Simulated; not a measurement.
Reactions of `C=C[SiH2]C(=O)S`.

Program: an electronic-structure code. Geometries: PBE0-D4/def2-TZVP. ΔE: electronic, gas phase. CCSD(T)/CBS is the MP2 limit (def2-TZVPP, def2-QZVPP) plus CCSD(T) − MP2 in def2-TZVPP, frozen cores. This one scheme is used for every species, atoms too. Open shells (•) are unrestricted, without spin–orbit coupling. Spin–orbit coupling would lower the free atoms: a little for C, O, S, Si. For Se outer-core shells are correlated without core-valence functions, so the limit isn't a true one: a few kJ/mol of doubt a bond, and 10 to 20 or more in all where bonds break to atoms. Scalar relativity is left out up to krypton. One conformer a species, not always the lowest.

Order these by ΔE at CCSD(T)/CBS, lowest first. (Estimate.)
A. `C=C[SiH2]C(=O)S` + `OBO` → `C=COBO` + `O=C([SiH3])S`
B. `C=C[SiH2]C(=O)S` → 3 C• + 6 H• + O• + S• + Si•
C. `C=C[SiH2]C(=O)S` + `CCNC(C)(C)C` → `C=CN(CC)C(C)(C)C` + `O=C([SiH3])S`
D. `C=C[SiH2]C(=O)S` + H₂ → `O=C([SiH3])S` + ethylene
E. `C=C[SiH2]C(=O)S` + H₂Se → `O=C(S)[SeH]` + `C=C[SiH3]`

D (-0.14 eV), E (+0.18 eV), C (+0.35 eV), A (+0.84 eV), B (+47.78 eV).

Largest T1 diagnostic: 0.017, for `O=C([SiH3])S`.

Wall times of runs on species here: PBE0-D4/def2-TZVP vibrational analysis (7 runs), 0.15 s to 2.6 min each. They ran on 2 threads of various AMD EPYC, Arm Neoverse and Intel Xeon processors (where recorded). Some shared hosts; development build.
